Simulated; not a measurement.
All-electron atom: the hassium ion Hs+ in [Rn] 5f14 6d5 7s2.

Calculated with a radial shooting solver on a logarithmic mesh with Libxc functionals: Dirac Kohn-Sham, PBE, spin-unpolarised, spherical densities, finite nucleus; open shells are shared between the two j in proportion to 2j + 1; Fermi nuclear charge, rms radius 5.97 fm (estimated from 0.836 A^(1/3) + 0.57 fm).

Energy parts (eV):
total: -1166304.01
kinetic: 1601247.66
electron-nucleus: -3170121.68
Hartree: 420323.50
exchange-correlation: -17753.49

Orbitals (lengths in bohr, moments of r in powers of bohr; r(90%) holds 90 % of the orbital's charge):
| orbital | occ. | eigenvalue (eV) | r(90%) | <1/r> | <r> | small-component weight |
|---|---|---|---|---|---|---|
| 1s1/2 | 2 | -173482.9 | 0.0199 | 169.8 | 0.01052 | 1.88e-01 |
| 2s1/2 | 2 | -34632.05 | 0.0695 | 44.90 | 0.04319 | 4.59e-02 |
| 2p1/2 | 2 | -33683.26 | 0.0589 | 45.29 | 0.03386 | 4.64e-02 |
| 2p3/2 | 4 | -24851.32 | 0.0759 | 27.52 | 0.04655 | 3.59e-02 |
| 3s1/2 | 2 | -9182.999 | 0.169 | 15.89 | 0.1139 | 1.61e-02 |
| 3p1/2 | 2 | -8724.270 | 0.161 | 15.89 | 0.1056 | 1.61e-02 |
| 3p3/2 | 4 | -6607.078 | 0.193 | 11.16 | 0.1282 | 1.30e-02 |
| 3d3/2 | 4 | -5887.246 | 0.171 | 11.06 | 0.1095 | 1.29e-02 |
| 3d5/2 | 6 | -5508.967 | 0.179 | 10.30 | 0.1158 | 1.22e-02 |
| 4s1/2 | 2 | -2568.482 | 0.351 | 6.783 | 0.2447 | 6.19e-03 |
| 4p1/2 | 2 | -2347.027 | 0.349 | 6.698 | 0.2404 | 6.11e-03 |
| 4p3/2 | 4 | -1752.966 | 0.407 | 5.086 | 0.2822 | 4.91e-03 |
| 4d3/2 | 4 | -1406.898 | 0.405 | 4.917 | 0.2741 | 4.69e-03 |
| 4d5/2 | 6 | -1307.283 | 0.420 | 4.647 | 0.2855 | 4.43e-03 |
| 4f5/2 | 6 | -852.0735 | 0.405 | 4.427 | 0.2655 | 4.08e-03 |
| 4f7/2 | 8 | -823.2351 | 0.412 | 4.326 | 0.2708 | 3.97e-03 |
| 5s1/2 | 2 | -643.2028 | 0.688 | 3.118 | 0.4883 | 2.28e-03 |
| 5p1/2 | 2 | -546.5772 | 0.707 | 3.013 | 0.4981 | 2.17e-03 |
| 5p3/2 | 4 | -382.0299 | 0.826 | 2.387 | 0.5824 | 1.69e-03 |
| 5d3/2 | 4 | -241.0481 | 0.899 | 2.177 | 0.6225 | 1.46e-03 |
| 5d5/2 | 6 | -217.2977 | 0.938 | 2.066 | 0.6490 | 1.36e-03 |
| 5f5/2 | 6 | -54.7949 | 1.21 | 1.649 | 0.7928 | 9.12e-04 |
| 5f7/2 | 8 | -50.3030 | 1.25 | 1.605 | 0.8134 | 8.73e-04 |
| 6s1/2 | 2 | -113.6953 | 1.45 | 1.347 | 1.028 | 6.24e-04 |
| 6p1/2 | 2 | -81.1764 | 1.59 | 1.230 | 1.111 | 5.32e-04 |
| 6p3/2 | 4 | -50.5750 | 1.95 | 0.9604 | 1.358 | 3.57e-04 |
| 6d3/2 | 2 | -15.4564 | 2.85 | 0.6855 | 1.881 | 1.82e-04 |
| 6d5/2 | 3 | -13.3200 | 3.08 | 0.6353 | 2.020 | 1.56e-04 |
| 7s1/2 | 2 | -15.6886 | 3.77 | 0.4885 | 2.608 | 9.42e-05 |

The highest occupied level is 6d5/2 at -13.320 eV. The density falls to 0.001 e/bohr^3 at r = 4.32 bohr. The electron density at the nucleus is 2.46e+07 e/bohr^3. For comparison, the ionisation energy in NIST's Atomic Spectra Database is 18.2 eV (semi-empirical). In exact Kohn-Sham theory the highest level is minus the ionisation energy, but local and semilocal functionals leave it too shallow, through self-interaction and a potential that decays too fast; potentials with the right tail come closer. Summed over all electrons, <r^2> = 72.03 bohr^2, which gives a Langevin (diamagnetic) susceptibility term of -57.1 x 10^-6 cm^3/mol.

Beside tabulated values, note that spin-unpolarised runs miss the spin-polarisation part of the exchange energy of open shells.

The calculation behind this took 0.28 s (wall time) on one thread (processor not recorded).
